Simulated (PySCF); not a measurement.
Match each property card to its molecule.

Structures:
1. `C[C@@H]1CN1`
2. `B1CCCC1`
3. `[CH3][In]([CH3])[F]`
4. `C#C[SiH2]Cl`

Card P (geometry PBE0-D3(BJ)/def2-SVP):
- Rotational constants A, B, C: 17.003, 6.570, 5.851 GHz
- Static isotropic polarisability (CAM-B3LYP/def2-SVPD): 44.0 au
- Lowest triplet excitation (Tamm–Dancoff) (TDA CAM-B3LYP/def2-SVPD): 6.60 eV
- Core binding energies (ΔSCF SCAN, pcX-2 on the ionised atom, pcseg-1 elsewhere, spin-free X2C): C1s 291.0, C1s 291.3, C1s 291.4, N1s 404.9 eV
- HOMO energy (CAM-B3LYP/def2-SVPD): -8.47 eV
- Vertical ionisation energy (ΔSCF CAM-B3LYP/def2-SVPD): 9.48 eV

Card Q (geometry PBE0-D3(BJ)/def2-SVP):
- Rotational constants A, B, C: 6.909, 6.479, 3.758 GHz
- Static isotropic polarisability (CAM-B3LYP/def2-SVPD): 59.6 au
- Point group: C2
- Core binding energies (ΔSCF SCAN, pcX-2 on the ionised atom, pcseg-1 elsewhere, spin-free X2C): B1s 195.6, C1s 289.9 (×2), C1s 290.4 (×2) eV
- Lowest singlet excitation (TDDFT CAM-B3LYP/def2-SVPD): 5.91 eV (210 nm, f = 0.000)

Card R (geometry PBE0-D3(BJ)/def2-SVP):
- Rotational constants A, B, C: 5.247, 3.727, 2.241 GHz
- Static isotropic polarisability (PBE0/def2-SVPD): 61.2 au
- Lowest triplet excitation (Tamm–Dancoff) (TDA PBE0/def2-SVPD): 5.08 eV
- Vertical ionisation energy (ΔSCF PBE0/def2-SVPD): 9.79 eV
- Isotropic shieldings of nuclei other than C and H, by class (GIAO KT2/pcSseg-1 (def2-TZVP on In)): 228 (1 F) ppm
- Strongest line among the 10 lowest singlet transitions (TDDFT PBE0/def2-SVPD): S2 at 6.30 eV (197 nm, f = 0.337)
- Dipole moment (PBE0/def2-SVPD): 3.81 D

Card S (geometry PBE0-D3(BJ)/def2-SVP):
- Rotational constants A, B, C: 11.423, 2.343, 1.990 GHz
- Static isotropic polarisability (wB97X-D/def2-SVPD): 61.7 au
- 13C chemical shifts (computed TMS as zero) by class (GIAO B3LYP/pcSseg-2): 104.9 (1 C), 86.5 (1 C) ppm
- Strongest line among the 10 lowest singlet transitions (TDDFT wB97X-D/def2-SVPD): S10 at 8.59 eV (144 nm, f = 0.432)
- Vertical ionisation energy (ΔSCF wB97X-D/def2-SVPD): 10.86 eV

All species are isolated and taken at one optimised geometry (atoms past krypton carry core potentials, spin–orbit coupling is left out); the electronic structure was computed with PySCF and density fitting. NMR classes are plain means over equivalent atoms (diastereotopic ones count apart unless rotation or inversion swaps them), as if these changed places fast.

Problem. Which card belongs to which structure?

Solution. P = 1, Q = 2, R = 3, S = 4. What ties each card to its structure:
- 1 (card P), C3H7N, monoisotopic mass 57.1 u, 4 heavy atoms: core lines of C and N; an asymmetric top with C = 5.851 GHz, the highest such constant on the cards; polarisability 44.0 au for 32 electrons.
- 2 (card Q), C4H9B, monoisotopic mass 68.1 u, 5 heavy atoms: core lines of B and C; point group C2; an asymmetric top with C = 3.758 GHz; polarisability 59.6 au for 38 electrons.
- 3 (card R), C2H6FIn, monoisotopic mass 163.9 u, 4 heavy atoms: an asymmetric top with C = 2.241 GHz; polarisability 61.2 au for 76 electrons; dipole 3.81 D.
- 4 (card S), C2H3ClSi, monoisotopic mass 90.0 u, 4 heavy atoms: 2 C in 2 classes; the least shielded carbon (104.9 ppm) is a terminal alkyne carbon; an asymmetric top with C = 1.990 GHz, the lowest such constant on the cards; polarisability 61.7 au for 46 electrons.

Timing: 12 timed runs behind this (inputs of 7 to 14 atoms) took 12 to 83 s of wall time each (median 21 s), on one thread (processor not recorded). Among them: KT2/pcSseg-1 In:def2-TZVP NMR shielding (10 atoms), 12 s; TDDFT PBE0/def2-SVPD (10 atoms), 17 s; B3LYP/pcSseg-2 NMR shielding (7 atoms), 18 s; PBE0-D3(BJ)/def2-SVP geometry optimisation (4 runs, 7 to 14 atoms), 14 to 40 s each; TDDFT wB97X-D/def2-SVPD (7 atoms), 50 s; TDDFT CAM-B3LYP/def2-SVPD (2 runs, 11 to 14 atoms), 22 to 83 s each. Each time covers all that its run computed.
